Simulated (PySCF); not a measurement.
Precursor series Zn OH-N(CH3)2. Isolated molecules, 0 K electronic values unless said otherwise. One relaxed conformer stands for each flexible species; it need not be the lowest.

Computed with B3LYP-D3(BJ)/def2-TZVP // BP86-D3(BJ)/def2-SVP (PySCF 2.14.0). B3LYP has the VWN-RPA correlation part, as in Gaussian. 

```
species                                            mean distance from the central atom to its bonded neighbours (Å)  LUMO (eV)  HOMO (eV)  coordination number
-------------------------------------------------  ----------------------------------------------------------------  ---------  ---------  -------------------
0 of 2 OH replaced by N(CH3)2 ([Zn(OH)2])                                                                     1.779      -1.52      -8.16                    2
1 of 2 OH replaced by N(CH3)2 ([Zn(OH)(N(CH3)2)])                                                             1.801          …      -5.77                    …
2 of 2 OH replaced by N(CH3)2 ([Zn(N(CH3)2)2])                                                                1.814      -0.55          …                    2
```

### Question
Some entries are withheld; supply them.

### Answer

- 1 of 2 OH replaced by N(CH3)2 ([Zn(OH)(N(CH3)2)]), LUMO (eV): -1.09
- 1 of 2 OH replaced by N(CH3)2 ([Zn(OH)(N(CH3)2)]), coordination number: 2
- 2 of 2 OH replaced by N(CH3)2 ([Zn(N(CH3)2)2]), HOMO (eV): -5.55
